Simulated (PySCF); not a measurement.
**[Pr(CO)]3+ at several levels of theory**

Computed with PySCF 2.14.0 (density fitting, no spin-orbit coupling) at the geometry relaxed with PBE0:

```xyz
3
[Pr(CO)]3+ (singlet in the valence; each metal's 4f electrons, 2 of them, lie in its core potential, out of spins and levels)
Pr    0.0000    0.0000   -0.6657
C     0.0000    0.0000    2.0241
O     0.0000    0.0000    3.1356
```

```json
{"level": "PBE0", "basis": "Pr lcecp-1-SVP with ECP48, C def2-SVP, O def2-SVP", "state": "singlet", "HOMO (eV)": "-28.09", "gap (eV)": "7.26", "charge on Pr1 (e)": "2.69", "population of f-type functions on Pr1 (polarisation alone where 4f lies in the core)": "0.01", "dipole about the centre of mass (D)": "3.04", "largest force component (eV/Å)": "0.00"}
{"level": "PBE", "basis": "the same", "state": "singlet", "HOMO (eV)": "-26.43", "gap (eV)": "4.65", "charge on Pr1 (e)": "2.63", "population of f-type functions on Pr1 (polarisation alone where 4f lies in the core)": "0.01", "dipole about the centre of mass (D)": "2.48", "largest force component (eV/Å)": "2.11"}
{"level": "PBE0", "basis": "Pr lcecp-1-TZVP with ECP48, C def2-TZVP, O def2-TZVP", "state": "singlet", "HOMO (eV)": "-27.98", "gap (eV)": "7.21", "charge on Pr1 (e)": "2.71", "population of f-type functions on Pr1 (polarisation alone where 4f lies in the core)": "0.01", "dipole about the centre of mass (D)": "2.93", "largest force component (eV/Å)": "0.66"}
```

In the lcecp rows the 4f levels are missing from HOMO and gap, and the state counts the valence alone.

Charges are Mulliken's, which hang on the basis. The relaxation used the grid (50, 194), these runs (75, 302) or, all-electron (x2c bases, spin-free X2C Hamiltonian), (99, 590).

Question: What does B3LYP with Pr lcecp-1-SVP with ECP48, C def2-SVP, O def2-SVP give here?

Answer: state singlet, HOMO (eV) -27.81, gap (eV) 6.66, charge on Pr1 (e) 2.67, population of f-type functions on Pr1 (polarisation alone where 4f lies in the core) 0.01, dipole about the centre of mass (D) 2.99, largest force component (eV/Å) 0.42. Time: 1.3 s on 2 threads of Arm Neoverse V1, on a shared host, from an already converged density.

In the first row's basis the gap widens with exact exchange: 4.7 eV for PBE (none); 6.7 to 7.3 eV for B3LYP, PBE0 (a fixed share).

An lcecp potential fixes the number of 4f electrons, so in runs with it no electron can move into or out of that shell.
